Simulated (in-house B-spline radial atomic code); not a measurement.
Successive ionisation energies of nobelium; each step leads to the configuration of the next row (after the last: [Ar] 3d10 4s2 4p5). Dirac energy differences include first-order Breit, QED and recoil terms. NIST's values go from ground level to ground level; the uncertainty of those that are theory runs from under 0.1 % in few-electron ions to several per cent in heavy many-electron ones. Computed with an all-electron radial atomic-structure program (B-spline basis): Dirac-Hartree-Fock, average of the configuration, finite nuclei.

| ion | configuration | ionisation energy (eV) | tabulated value (eV) | tabulated kind | computed minus tabulated (eV) | highest orbital | largest mean radius (bohr) |
| --- | --- | --- | --- | --- | --- | --- | --- |
| No51+ | [Kr] 4d10 4f5 | 2828.4 | 2760 | tabulated theory | 68 | 4f7/2 | 0.28737 |
| No52+ | [Kr] 4d10 4f4 | 2915.6 | 2860 | tabulated theory | 56 | 4f7/2 | 0.2861 |
| No53+ | [Kr] 4d10 4f3 | 3003.8 | 2950 | tabulated theory | 54 | 4f7/2 | 0.28483 |
| No54+ | [Kr] 4d10 4f2 | 3093.0 | 3050 | tabulated theory | 43 | 4f7/2 | 0.28356 |
| No55+ | [Kr] 4d10 4f1 | 3183.3 | 3140 | tabulated theory | 43 | 4f7/2 | 0.2823 |
| No56+ | [Kr] 4d10 | 3664.0 | 3627 | tabulated theory | 37 | 4d5/2 | 0.28104 |
| No57+ | [Kr] 4d9 | 3747.5 | 3705 | tabulated theory | 43 | 4d5/2 | 0.27997 |
| No58+ | [Kr] 4d8 | 3831.6 | 3790 | tabulated theory | 42 | 4d5/2 | 0.27891 |
| No59+ | [Kr] 4d7 | 3916.4 | 3878 | tabulated theory | 38 | 4d5/2 | 0.27785 |
| No60+ | [Kr] 4d6 | 4001.8 | 3962 | tabulated theory | 40 | 4d5/2 | 0.27681 |
| No61+ | [Kr] 4d5 | 4087.8 | 4045 | tabulated theory | 43 | 4d5/2 | 0.27577 |
| No62+ | [Kr] 4d4 | 4174.4 | 4234 | tabulated theory | -60 | 4d5/2 | 0.27473 |
| No63+ | [Kr] 4d3 | 4261.6 | 4320 | tabulated theory | -58 | 4d5/2 | 0.2737 |
| No64+ | [Kr] 4d2 | 4349.5 | 4413 | tabulated theory | -63 | 4d5/2 | 0.27268 |
| No65+ | [Kr] 4d1 | 4438.1 | 4500 | tabulated theory | -62 | 4d5/2 | 0.27167 |
| No66+ | [Ar] 3d10 4s2 4p6 | 5032.0 | 4850 | tabulated theory | 182 | 4p3/2 | 0.27066 |

Where a p, d or f electron is removed, the computed value is a mean over both j, so it misses the tabulated one by a part of the spin-orbit splitting; averaging over terms and missing correlation add to the gap, relatively most at low charge.

Cost: 17 timed runs behind this needed 0.56 to 0.91 s of wall time each (median 0.64 s), on one thread (processor not recorded).
